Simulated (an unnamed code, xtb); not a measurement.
One start, two levels: F3H5Si3 (intended: SMILES F[SiH2][Si](F)(F)[SiH3]), positions of F4 and Si6 exchanged.

```xyz
11

F      1.4219    -2.2103     0.0996
Si     0.4685    -1.3444     1.1879
Si    -0.9293    -0.0212     0.0575
F      0.2578     1.3906    -1.1996
F     -1.9194    -0.9612    -0.9320
Si    -1.8802     0.8521     1.1419
H      1.3309    -0.5190     2.0464
H     -0.3054    -2.2797     2.0174
H      1.0888     0.6229    -2.1387
H     -0.6556     2.2659    -1.9488
H      1.1219     2.2043    -0.3317
```
Charge 0, spin multiplicity 1.

With GFN2-xTB as run in xtb the first stationary point (minimum) lies 27.95 eV below the start; it ends as a complex of F3H3Si2 + H2Si (closest contact Si3···Si6 3.1 Å), SMILES F[SiH2][SiH](F)F.[SiH2]; point group C1.

**Question.** What does PBE0/def2-TZVP, restricted (unnamed code) give from the same start?

**Answer.** A different structure: the first stationary point (very flat minimum (lowest mode 13 cm⁻¹; its symmetry is not resolved)) lies 14.95 eV below the start; it ends as a complex of F2H2Si3 + FH + H2 (closest contact F1···H9 1.8 Å); point group C1.
Bonds (Å): F1–Si2 1.623, Si2–Si3 2.315, Si2–Si6 2.345, Si2–H7 1.481, Si2–H8 1.652, Si3–F5 1.590, Si3–Si6 2.154, Si3–H8 1.717, F4–H9 0.928, H10–H11 0.748; angles (°): F1–Si2–Si3 122.0, F1–Si2–Si6 118.9, F1–Si2–H7 101.6, F1–Si2–H8 102.5, Si3–Si2–Si6 55.1, Si3–Si2–H7 126.3, Si3–Si2–H8 47.8, Si6–Si2–H7 128.9, Si6–Si2–H8 102.8, H7–Si2–H8 96.7, Si2–Si3–F5 138.5, Si2–Si3–Si6 63.2, Si2–Si3–H8 45.5, F5–Si3–Si6 158.1 (the first ones only); closest contact between the pieces: F1···H9 1.82. PBE0: Another start of this set ends 4.56 eV lower at this level (the intended structure, SMILES F[SiH2][Si](F)(F)[SiH3]; C1).
PBE0: Distances between the pieces and their soft modes are only loosely converged. Bonds are judged by distance (1.2 times the sum of covalent radii, 1.32 for bridging hydrogen, 1.5 where pieces are held stiffly; atoms across a flat four-ring of two O, N, S or halogen bridges, and doubly bridged s-block atoms, are not joined).
